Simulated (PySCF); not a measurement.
The aim was a calculation of CH$_{3}$Br$_{2}$ClSi (SMILES C[Si](Cl)(Br)Br), singlet, geometry from GFN2-xTB with CASSCF(2,3)/STO-3G (PySCF).

Input for PySCF:
```python
from pyscf import gto, scf, mcscf
import numpy

mol = gto.M(
    atom='''
C    -2.25994213   -0.59220888    0.20489528
Si   -0.39616482   -0.30827811    0.33569133
Cl    0.43906539   -1.22545194    1.92556129
Br   -0.00764562    1.87334832    0.41906423
Br    0.56711200   -0.99746253   -1.53901257
H    -2.48780322   -1.65078334    0.10974544
H    -2.67715446   -0.08468920   -0.66166367
H    -2.77451687   -0.21870027    1.08651778
''',
    basis='sto-3g',
    verbose=3,
)

mf = scf.RHF(mol)
mf.kernel()
mc = mcscf.CASSCF(mf, 2, 3)
mc.fix_spin_(ss=0.0)
mc.kernel()
occ = numpy.linalg.eigvalsh(mc.fcisolver.make_rdm1(mc.ci, mc.ncas, mc.nelecas))[::-1]
ss = mc.fcisolver.spin_square(mc.ci, mc.ncas, mc.nelecas)[0]
print('natural occupations', occ.round(4), ' <S^2>', round(ss, 4))
```

What the program printed (banner, timings and long lists left out):

```
converged SCF energy = -5868.84424069196
Traceback (most recent call last):
  File "input.py", line 23, in <module>
  File "site-packages/pyscf/mcscf/mc1step.py", line 870, in kernel
  File "site-packages/pyscf/mcscf/casci.py", line 875, in check_sanity
  File "site-packages/pyscf/mcscf/casci.py", line 825, in ncore
AssertionError
```

Q: Diagnose this run.

A: The numbers of orbitals and electrons are swapped; PySCF takes orbitals first. The run stops with an error: `AssertionError`. Mend: CASSCF(mf, 3, 2).
```diff
 mf.kernel()
-mc = mcscf.CASSCF(mf, 2, 3)
+mc = mcscf.CASSCF(mf, 3, 2)
 mc.fix_spin_(ss=0.0)
```
The mended run converges to -5868.85421 Eh.
